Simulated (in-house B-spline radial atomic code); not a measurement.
Inner levels of berkelium as electrons are removed. A shift is the extra binding of the orbital against the neutral atom ([Rn] 5f5/2(6) 5f7/2(3) 7s2). The density at the nucleus is averaged over the nuclear charge. Computed with an all-electron radial atomic-structure program (B-spline basis): Dirac-Hartree-Fock, jj configuration that fills j = l - 1/2 first, finite nuclei.

A number in brackets counts the electrons of a j subshell.

```
  ion               configuration  shift of 1s1/2 (eV)  radius of 1s1/2 (bohr)  Σ<r²> (bohr²)  change of density at nucleus (bohr⁻³)
Bk87+                [He] 2s2 2p6              9504.63                0.012588       0.024104                                -390928
Bk88+  [He] 2s2 2p1/2(2) 2p3/2(3)                10126                0.012583       0.020688                                -379209
Bk89+  [He] 2s2 2p1/2(2) 2p3/2(2)                    ?                       ?              ?                                      ?
Bk90+  [He] 2s2 2p1/2(2) 2p3/2(1)              11383.6                0.012573       0.014053                                -355393
Bk91+           [He] 2s2 2p1/2(2)              12019.7                0.012568        0.01083                                -343293
Bk92+           [He] 2s2 2p1/2(1)              12860.4                0.012556      0.0086641                                -402685
Bk93+                    [He] 2s2                    ?                       ?              ?                                      ?
Bk94+                    [He] 2s1              14387.5                0.012543      0.0034759                           -1.07466e+06
Bk95+                         1s2                    ?                       ?              ?                                      ?
Bk96+                         1s1              17165.1                0.012472     0.00021982                           -4.90771e+06
```

Fill in the row of Bk89+.

shift of 1s1/2 (eV): 10752.4; radius of 1s1/2 (bohr): 0.012578; Σ<r²> (bohr²): 0.017338; change of density at nucleus (bohr⁻³): -367365.

Fill in the row of Bk93+.

shift of 1s1/2 (eV): 13709.9; radius of 1s1/2 (bohr): 0.012544; Σ<r²> (bohr²): 0.0065515; change of density at nucleus (bohr⁻³): -464193.

Fill in the row of Bk95+.

shift of 1s1/2 (eV): 15069.5; radius of 1s1/2 (bohr): 0.012537; Σ<r²> (bohr²): 0.00044441; change of density at nucleus (bohr⁻³): -1.69479e+06.

Run times: 11 timed runs behind this took 0.07 to 2.5 s of wall time each (median 0.19 s), on one thread (processor not recorded).
